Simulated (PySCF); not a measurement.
A species of formula C4H14NPSi has this rotational fingerprint, computed with PBE0/pcSseg-1 in PySCF (dipole) on a GFN2-xTB geometry, gas phase:

* Rotational constants: A = 3194, B = 949.7, C = 850.7 MHz
* Dipole components: |μa| = 1.38 D, |μb| = 0.35 D, |μc| = 0.61 D
* Inertial defect: -96.27 u·Å²
* κ: -0.92

**Question.** Which candidate fits, each taken in the one conformer that was computed?
A. `[CH3:1][CH2:2][CH2:3][N:4]([CH3:5])[SiH2:6][PH2:7]` with C1–C2–C3–N4 -179°, C2–C3–N4–C5 -78°, C3–N4–Si6–P7 176°, N4–Si6–P7–H -165° and -72°
B. `[CH3:1][CH:2]([CH3:3])[N:4]([CH3:5])[SiH2:6][PH2:7]` with C1–C2–N4–C5 -150°, C2–N4–Si6–P7 178°, N4–Si6–P7–H 180° and -87°

**Answer.** B. It is CC(C)N(C)[SiH2]P, a near-prolate asymmetric top, point group C1. The candidates at the same level (rigid rotor, commonest isotopes):

| SMILES | A (MHz) | B (MHz) | C (MHz) | μa (D) | μb (D) | μc (D) | Δ (u·Å²) | point group | rotor |
| --- | --- | --- | --- | --- | --- | --- | --- | --- | --- |
| CCCN(C)[SiH2]P | 4310 | 731.0 | 668.3 | 1.18 | 0.14 | 0.51 | -52.40 | C1 | near-prolate asymmetric top |
| CC(C)N(C)[SiH2]P | 3194 | 949.7 | 850.7 | 1.38 | 0.35 | 0.61 | -96.27 | C1 | near-prolate asymmetric top |

`CCCN(C)[SiH2]P` has A 35 % too high. No structure here is proved a minimum.

Timing: of two timed runs behind this (PBE0/pcSseg-1 NMR shielding; inputs of 21 atoms), the shorter took 36 s of wall time and the longer 37 s, on one thread of Arm Neoverse V2. The hosts were shared with other jobs, which can slow a run.
